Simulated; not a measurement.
Coupled-cluster run, C3H10Ge (`[CH3][GeH]([CH3])[CH3]`).

```yaml
crystal:
  periodic: [false, false, false]
  atoms:
    - {symbol: C, position_ang: [-0.906948, 1.089890, -1.189931]}
    - {symbol: Ge, position_ang: [-0.380342, 0.011898, 0.355545]}
    - {symbol: C, position_ang: [1.255888, 0.736863, 1.146130]}
    - {symbol: C, position_ang: [-0.088725, -1.842742, -0.195016]}
    - {symbol: H, position_ang: [-1.822443, 0.700783, -1.638551]}
    - {symbol: H, position_ang: [-1.081879, 2.126306, -0.896619]}
    - {symbol: H, position_ang: [-0.119925, 1.074848, -1.946608]}
    - {symbol: H, position_ang: [-1.512267, 0.053691, 1.409951]}
    - {symbol: H, position_ang: [2.068167, 0.718065, 0.416726]}
    - {symbol: H, position_ang: [1.559373, 0.148607, 2.013680]}
    - {symbol: H, position_ang: [1.105683, 1.769090, 1.466663]}
    - {symbol: H, position_ang: [-0.996444, -2.263793, -0.630398]}
    - {symbol: H, position_ang: [0.706602, -1.894521, -0.941312]}
    - {symbol: H, position_ang: [0.200260, -2.458285, 0.658439]}
basis:
  gaussian: {orbitals: def2-SVP}
correlation: {method: ccsd_t}
```

```sh
$ dft run in.yaml --threads 4 --pin off --events-out ev --progress --plain --max-ram 10444MiB
```

The program prints (abridged):

```
Functional definition: HF
1279 factors; integrals over basis functions are off by at most 1.4e-3 eV
mean field evaluation 1: about -59711.1302 eV, gradient 3.3e1 eV
mean field evaluation 2: about -59711.1765 eV, gradient 3.3e1 eV
mean field evaluation 4: about -59714.2107 eV, gradient 3.0e0 eV
mean field evaluation 8: about -59714.2425 eV, gradient 7.4e-5 eV
mean field -59714.24254484 eV, -2194.4579377555 hartree, gradient 2.2e-6 eV, S^2 0.000000; 0 other end points of the search recorded, 0 dependent functions left out
12 core orbitals not correlated: weight in the atoms' cores, before any rotation towards them, 1.000 or more for the frozen orbitals, at most 0.000 for the correlated occupied ones
reference -59714.24254484 eV, -2194.4579377555 hartree; 18, 18 occupied and 94, 94 virtual orbitals, 1279 factors
second order -18.44885850 eV of doubles, -0.00000000 eV of singles
cycle   1  -19.22968230 eV  change   -7.8e-1 eV  update   8.9e-2
cycle   2  -19.77870432 eV  change   -5.5e-1 eV  update   2.6e-2
cycle   3  -19.84778203 eV  change   -6.9e-2 eV  update   1.0e-2
cycle   4  -19.85179048 eV  change   -4.0e-3 eV  update   2.5e-3
cycle   5  -19.85177795 eV  change    1.3e-5 eV  update   6.7e-4
cycle   6  -19.85170027 eV  change    7.8e-5 eV  update   1.9e-4
cycle   7  -19.85173806 eV  change   -3.8e-5 eV  update   5.1e-5
cycle   8  -19.85174007 eV  change   -2.0e-6 eV  update   1.4e-5
perturbative correction -0.56053615 eV, -0.0205993236 hartree
Total energy: -59734.65482106 eV, -2195.2080750705 hartree
```

It took 7.5 s on 4 threads of an Intel Xeon Platinum 8488C on a shared host, with 0.78 GiB of host memory at the peak.

MP2 recovers 90.4 % of the CCSD(T) correlation energy and the triples give 2.7 %; T1 = 0.0080.
